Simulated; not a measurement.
All-electron atom: Am in [Rn] 5f7 7s2.

Calculated with a radial shooting solver on a logarithmic mesh with Libxc functionals: non-relativistic Kohn-Sham, PBE, spin-polarised, spherical densities, point nucleus; open shells are filled with parallel spins first (spin-orbit coupling, left out, can overturn this in heavy ions); relativity is left out, which matters for an element this heavy.

Energy parts (eV):
| part | energy |
|---|---|
| total | -753764.32 |
| kinetic | 753617.41 |
| electron-nucleus | -1788474.59 |
| Hartree | 293589.86 |
| exchange-correlation | -12496.99 |

Orbitals (lengths in bohr, moments of r in powers of bohr; r(max) is where P^2 peaks):
orbital	occ.	eigenvalue (eV)	<1/r>	<r>	r(max)
1s up	1	-107379.9	94.44	0.01591	0.01057
1s down	1	-107379.9	94.44	0.01591	0.01057
2s up	1	-18741.36	22.42	0.06652	0.05713
2s down	1	-18741.29	22.42	0.06652	0.05713
2p up	3	-18152.34	22.47	0.05607	0.04419
2p down	3	-18152.30	22.47	0.05607	0.04419
3s up	1	-4768.741	8.855	0.1652	0.1541
3s down	1	-4767.672	8.855	0.1652	0.1541
3p up	3	-4478.588	8.822	0.1565	0.1443
3p down	3	-4477.608	8.822	0.1565	0.1443
3d up	5	-3936.486	8.777	0.1355	0.1123
3d down	5	-3935.770	8.777	0.1354	0.1123
4s up	1	-1219.007	4.036	0.3506	0.3347
4s down	1	-1218.618	4.036	0.3505	0.3347
4p up	3	-1083.567	3.961	0.3494	0.3310
4p down	3	-1083.149	3.961	0.3493	0.3311
4d up	5	-830.6636	3.815	0.3443	0.3180
4d down	5	-830.1519	3.815	0.3443	0.3180
4f up	7	-479.1264	3.591	0.3287	0.2681
4f down	7	-478.3013	3.591	0.3286	0.2682
5s up	1	-264.5002	1.887	0.7188	0.6834
5s down	1	-260.8150	1.895	0.7167	0.6819
5p up	3	-211.1313	1.798	0.7476	0.7027
5p down	3	-207.2533	1.806	0.7452	0.7009
5d up	5	-117.3879	1.597	0.8261	0.7507
5d down	5	-113.1426	1.605	0.8235	0.7479
5f up	7	-10.8337	1.113	1.190	0.9114
5f down	0	-6.7161	1.086	1.241	0.9089
6s up	1	-36.9545	0.7956	1.620	1.469
6s down	1	-34.0549	0.7762	1.653	1.488
6p up	3	-22.3152	0.6994	1.831	1.613
6p down	3	-20.0490	0.6761	1.885	1.643
7s up	1	-3.3313	0.2602	4.728	4.081
7s down	1	-3.1293	0.2510	4.891	4.239

The highest occupied level is 7s down at -3.129 eV. The configuration is held as typed, so some empty levels lie below it. The spin density at the nucleus is 0.654 e/bohr^3 (1s 0.006, 2s -0.400, 3s -1.053, 4s 0.245, 5s -4.775, 6s 5.918, 7s 0.713). Summed over all electrons, <r^2> = 110.9 bohr^2, which gives a Langevin (diamagnetic) susceptibility term of -87.8 x 10^-6 cm^3/mol. Spin moment in Bohr magnetons: 7. The electron density at the nucleus is 6.195e+05 e/bohr^3.

Cost: the run behind this took 0.5 s on one thread (processor not recorded).
